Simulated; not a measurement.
Be IV, 1 electrons, occupied as 1s1.

All-electron calculation, scalar-relativistic Kohn-Sham, PBE, spin-polarised, spherical densities, finite nucleus; open shells are filled with parallel spins first; Fermi nuclear charge, rms radius 2.519 fm. Program: a radial shooting solver on a logarithmic mesh with Libxc functionals.

Energy parts (eV):
total: -217.214
kinetic: 217.138
electron-nucleus: -434.856
Hartree: 33.857
exchange-correlation: -33.353

Orbitals (lengths in bohr, moments of r in powers of bohr; <r^-3> diverges for s and p1/2):
orbital  occ.  eigenvalue (eV)    <r^4>  <1/r>   <r^2>  <r^-3>
1s up       1        -192.5617  0.09294  3.995  0.1911       -

The highest occupied level is 1s up at -192.56 eV. The density falls to 0.001 e/bohr^3 at r = 1.26 bohr. The electron density at the nucleus is 20.72 e/bohr^3 (large components only).

The calculation behind this needed 0.04 s of wall time on one thread (processor not recorded).
